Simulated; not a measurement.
Species: sum formula ZrOF2 (charge 0, singlet). 
Structure (B3LYP-D3(BJ)/def2-TZVP minimum search):
```
Zr
O 1 1.7491
F 1 1.9461 2 112.03
F 1 1.9461 2 112.03 3 -138.72
```
Charge 0, spin multiplicity 1.

Property: vertical ionisation energy (to the doublet state of charge +1; each state is the SCF solution reached for its spin), in eV. Cores are frozen in the correlated levels unless marked. UHF or UKS for open shells. Spin-orbit coupling is left out. Frozen are the shells of the preceding noble gas and the d and f shells that filled before the atom's block. Past Kr the def2 sets carry scalar-relativistic core potentials. 

```tsv
level	program	vertical ionisation energy (eV)
r2SCAN/def2-TZVPD	unnamed code	11.03
B3LYP/def2-TZVPD	unnamed code	___
BHLYP/def2-TZVPD	unnamed code	10.93
CAM-B3LYP/def2-TZVPD	unnamed code	11.29
SCS-MP2/def2-SVPD	unnamed code	11.67
```

### Question
Some entries are withheld; supply them.

### Answer

- B3LYP/def2-TZVPD, vertical ionisation energy (eV): 11.24
